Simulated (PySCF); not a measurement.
Match the calculated data to a structure.

All candidates are C4H3F5O.

| technique | computed result |
| --- | --- |
| Rotational structure | rotational constants A, B, C: 3.604, 0.554, 0.526 GHz [GFN2-xTB] |
| UV, first state | lowest singlet excitation: 6.82 eV (182 nm, f = 0.025) [TDDFT PBE0/def2-SVPD] |
| UV, strongest line | among the 8 lowest singlet transitions: S2 at 7.11 eV (174 nm, f = 0.542) [TDDFT PBE0/def2-SVPD] |
| Polarisability | 60.1 au [PBE0/def2-SVPD] |
| Dipole | 2.65 D [PBE0/def2-SVPD] |
| Triplet | lowest triplet excitation (Tamm–Dancoff): 4.40 eV [TDA PBE0/def2-SVPD] |

Electronic properties: PySCF, gas phase, density fitting. Levels stand in brackets. One conformer (not necessarily the lowest) at the GFN2-xTB geometry, without solvent, vibrations or thermal averaging.

Task: Which candidate is it?
A. `FCO/C(F)=C/C(F)(F)F`
B. `FC(F)O/C=C\C(F)(F)F`
C. `FC(F)(F)[C@H]1OCC1(F)F`
D. `FCC(F)(F)[C@@]1(F)O[C@H]1F`
E. `FCO/C(F)=C\C(F)(F)F`

Result: A. It is `FCO/C(F)=C/C(F)(F)F`. Numbering: `[F:1][CH2:2][O:3]/[C:4]([F:5])=[CH:6]/[C:7]([F:8])([F:9])[F:10]`. Its formula, C4H3F5O, gives 1 degree of unsaturation: 0 rings and 1 π bond in the structure found. The optimised geometry has point group Cs and is an asymmetric top.

The others, at the same levels:
- `FC(F)(F)[C@H]1OCC1(F)F` fails: its computed lowest singlet excitation is 7.38 eV (168 nm, f = 0.002) (against 6.82 eV), lowest triplet excitation (Tamm–Dancoff) is 6.84 eV (against 4.40 eV) and strongest line among the 8 lowest singlet transitions is S6 at 9.34 eV (133 nm, f = 0.039) (against S2 at 7.11 eV).
- `FC(F)O/C=C\C(F)(F)F` fails: its computed lowest singlet excitation is 6.99 eV (177 nm, f = 0.414) (against 6.82 eV), lowest triplet excitation (Tamm–Dancoff) is 4.13 eV (against 4.40 eV) and rotational constant A is 2.993 GHz (against 3.604 GHz).
- `FCO/C(F)=C\C(F)(F)F` fails: its computed lowest singlet excitation is 7.08 eV (175 nm, f = 0.454) (against 6.82 eV), rotational constant A is 2.553 GHz (against 3.604 GHz) and smallest rotational constant is 0.665 GHz (against 0.526 GHz).
- `FCC(F)(F)[C@@]1(F)O[C@H]1F` fails: its computed lowest singlet excitation is 8.68 eV (143 nm, f = 0.042) (against 6.82 eV), lowest triplet excitation (Tamm–Dancoff) is 7.93 eV (against 4.40 eV) and static isotropic polarisability is 53.5 au (against 60.1 au).

Each candidate is one conformer, not necessarily the lowest. Dipoles, sizes and rotational constants follow the conformer. The torsions of the flexible species, by atom-mapped SMILES:
- `[F:1][CH2:2][O:3]/[C:4]([F:5])=[CH:6]/[C:7]([F:8])([F:9])[F:10]`: F1–C2–O3–C4 180°, C2–O3–C4–F5 0°, C4–C6–C7–F8 121°
- `[F:1][C:2]([F:3])([F:4])[C@H:5]1[O:6][CH2:7][C:8]1([F:9])[F:10]`: F1–C2–C5–O6 -49°
- `[F:1][CH:2]([F:3])[O:4]/[CH:5]=[CH:6]\[C:7]([F:8])([F:9])[F:10]`: F1–C2–O4–C5 100°, C2–O4–C5–C6 -175°, C5–C6–C7–F8 -57°
- `[F:1][CH2:2][O:3]/[C:4]([F:5])=[CH:6]\[C:7]([F:8])([F:9])[F:10]`: F1–C2–O3–C4 71°, C2–O3–C4–F5 14°, C4–C6–C7–F8 169°
- `[F:1][CH2:2][C:3]([F:4])([F:5])[C@@:6]1([F:7])[O:8][C@H:9]1[F:10]`: F1–C2–C3–F4 -84°, C2–C3–C6–F7 59°

Time and hardware: 5 timed runs behind this (TDDFT PBE0/def2-SVPD; inputs of 13 atoms) took 1.8 to 2.1 min of wall time each (median 1.9 min), on one thread of Arm Neoverse N1. The hosts were shared with other jobs.
